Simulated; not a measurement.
Species: Ra. Configuration: [Rn] 7s2.

Method: Dirac Kohn-Sham, B86b exchange with PBE correlation, spin-unpolarised, spherical densities, finite nucleus; Fermi nuclear charge, rms radius 5.7211 fm; computed with a radial shooting solver on a logarithmic mesh with Libxc functionals.

Energy parts (eV):
| part | energy |
|---|---|
| total | -681382.60 |
| kinetic | 815315.52 |
| electron-nucleus | -1741807.61 |
| Hartree | 257168.65 |
| exchange-correlation | -12059.16 |

Orbitals (lengths in bohr, moments of r in powers of bohr; <r^-3> diverges for s and p1/2; r(max) is where P^2 peaks):
1s1/2: occ. 2; eigenvalue (eV) -103907.8; r(max) 0.008784
2s1/2: occ. 2; eigenvalue (eV) -19077.70; r(max) 0.05190
2p1/2: occ. 2; eigenvalue (eV) -18382.69; r(max) 0.03743
2p3/2: occ. 4; eigenvalue (eV) -15307.28; <r^-3> 30090; r(max) 0.04585
3s1/2: occ. 2; eigenvalue (eV) -4731.420; r(max) 0.1462
3p1/2: occ. 2; eigenvalue (eV) -4412.796; r(max) 0.1356
3p3/2: occ. 4; eigenvalue (eV) -3712.763; <r^-3> 7320; r(max) 0.1525
3d3/2: occ. 4; eigenvalue (eV) -3194.802; <r^-3> 1296; r(max) 0.1177
3d5/2: occ. 6; eigenvalue (eV) -3049.624; <r^-3> 1022; r(max) 0.1223
4s1/2: occ. 2; eigenvalue (eV) -1160.480; r(max) 0.3265
4p1/2: occ. 2; eigenvalue (eV) -1018.354; r(max) 0.3229
4p3/2: occ. 4; eigenvalue (eV) -840.1728; <r^-3> 1879; r(max) 0.3561
4d3/2: occ. 4; eigenvalue (eV) -610.0726; <r^-3> 308.2; r(max) 0.3450
4d5/2: occ. 6; eigenvalue (eV) -576.9696; <r^-3> 237.0; r(max) 0.3547
4f5/2: occ. 6; eigenvalue (eV) -275.8373; <r^-3> 56.29; r(max) 0.3060
4f7/2: occ. 8; eigenvalue (eV) -267.6072; <r^-3> 52.97; r(max) 0.3103
5s1/2: occ. 2; eigenvalue (eV) -241.0499; r(max) 0.6901
5p1/2: occ. 2; eigenvalue (eV) -188.1382; r(max) 0.7143
5p3/2: occ. 4; eigenvalue (eV) -149.0867; <r^-3> 409.2; r(max) 0.7868
5d3/2: occ. 4; eigenvalue (eV) -72.1163; <r^-3> 52.62; r(max) 0.8678
5d5/2: occ. 6; eigenvalue (eV) -66.5712; <r^-3> 39.83; r(max) 0.8930
6s1/2: occ. 2; eigenvalue (eV) -34.6971; r(max) 1.522
6p1/2: occ. 2; eigenvalue (eV) -20.7241; r(max) 1.689
6p3/2: occ. 4; eigenvalue (eV) -15.1075; <r^-3> 56.46; r(max) 1.897
7s1/2: occ. 2; eigenvalue (eV) -3.2973; r(max) 4.093

The highest occupied level is 7s1/2 at -3.297 eV. Summed over all electrons, <r^2> = 109.7 bohr^2, which gives a Langevin (diamagnetic) susceptibility term of -86.9 x 10^-6 cm^3/mol. The electron density at the nucleus is 4.436e+06 e/bohr^3. For comparison, the ionisation energy in NIST's Atomic Spectra Database is 5.278 eV (measured). In exact Kohn-Sham theory the highest level is minus the ionisation energy, but local and semilocal functionals leave it too shallow, through self-interaction and a potential that decays too fast; potentials with the right tail come closer. The density falls to 0.001 e/bohr^3 at r = 5.52 bohr.

The calculation behind this took 0.2 s (wall time) on one thread (processor not recorded).
